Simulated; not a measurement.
Reactions of CHClFNOSi (`O=C=N[SiH](F)Cl`).

Computed with an electronic-structure code on PBE0-D4/def2-TZVP structures; ΔE is electronic, products minus reactants. CBS: MP2 limit from def2 TZ/QZ plus the TZ coupled-cluster correction, frozen cores. This one scheme is used for every species. def2 core potentials past Kr. For Br, Ge, Sn outer-core shells are correlated without core-valence functions, which leaves a few kJ/mol of doubt a bond. Scalar relativity is left out up to krypton. One conformer a species, not always the lowest.

| reaction | CCSD/CBS(def2) (kJ/mol) |
| --- | --- |
| `O=C=N[SiH](F)Cl` + `C[CH2][AlH2]` → `C[SiH](Cl)N=C=O` + `F[CH2][AlH2]` | 197 |
| `O=C=N[SiH](F)Cl` + `C[SiH](Cl)CN` → `C[SiH](F)N=C=O` + `NC[SiH](Cl)Cl` | -3 |
| `O=C=N[SiH](F)Cl` + `CC(C)[NH][AlH][F]` → `O=C=N[SiH2]Cl` + `CC(C)[NH][Al]([F])[F]` | -31 |
| `O=C=N[SiH](F)Cl` + `C[CH](F)[SnH2][F]` → `C[C@H](F)[Si@H](F)Cl` + `O=C=[N][SnH2][F]` | 35 |
| `O=C=N[SiH](F)Cl` + `[Br][SnH3]` → `O=C=N[SiH2]F` + `[Cl][SnH2][Br]` | 12 |
| `O=C=N[SiH](F)Cl` + `[SiH3]C[SiH2]Cl` → `F[SiH](Cl)C[SiH3]` + `O=C=N[SiH2]Cl` | 3 |
| `O=C=N[SiH](F)Cl` + `[NH2][GeH2][Cl]` → `F[SiH](Cl)[NH][GeH2][Cl]` + `N=C=O` | 24 |

(1) Give the CCSD(T)/CBS values in the same order. (Estimate.)

Largest T1 diagnostic: 0.018, for `N=C=O`.

Answers

(1) The calculation gave: 196, -3, -30, 35, 12, 3, 22 kJ/mol.

Wall-clock times of runs on species here (4 to 15 atoms): PBE0-D4/def2-TZVP relaxation (21 runs), 11 to 85 s each on 2 to 4 threads, plus one NVIDIA H100 GPU for 3 of the runs; PBE0-D4/def2-TZVP vibrational analysis (13 runs), 16 s to 3.5 min each on 2 to 4 threads. They ran on various AMD EPYC and Arm Neoverse processors (where recorded). Some hosts and some GPUs were shared with other jobs. The program was a development build.
